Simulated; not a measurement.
Results of a calculation; reference values are marked as such.
Polarisability of the lawrencium ion Lr4+, [Rn] 5f13, at imaginary frequency. Code: a radial shooting solver on a logarithmic mesh with Libxc functionals. Model: scalar-relativistic Kohn-Sham, LB94 model potential, spin-polarised, spherical densities, finite nucleus; open shells are filled with parallel spins first (spin-orbit coupling, left out, can overturn this in heavy ions); Fermi nuclear charge, rms radius 5.95 fm (estimated from 0.836 A^(1/3) + 0.57 fm). Response by self-consistent Sternheimer equations with the Hartree and adiabatic LDA kernel, the relativistic mass of each level held fixed and spin-orbit coupling left out.

w (hartree)  alpha1(iw) (bohr^3)
0.00266                    4.656
0.0143                     4.656
0.0360                     4.654
0.0697                     4.646
0.118                      4.626
0.186                      4.583
0.280                      4.496
0.413                      4.330
0.605                      4.036
0.892                      3.558
1.35                       2.865
2.12                       2.011
3.59                       1.159
6.94                      0.4875
17.5                      0.1144

Static values: alpha1 = 4.656 bohr^3 (0.6900 angstrom^3; uncoupled 9.603). C6 = 30.10, triple-dipole C9 = 97.70 atomic units. One-pole (London) frequency 4 C6 / (3 alpha1^2) = 1.851 hartree, against 2.359 for minus the highest occupied eigenvalue.

Cost: the run behind this took 2.4 s on one thread (processor not recorded).
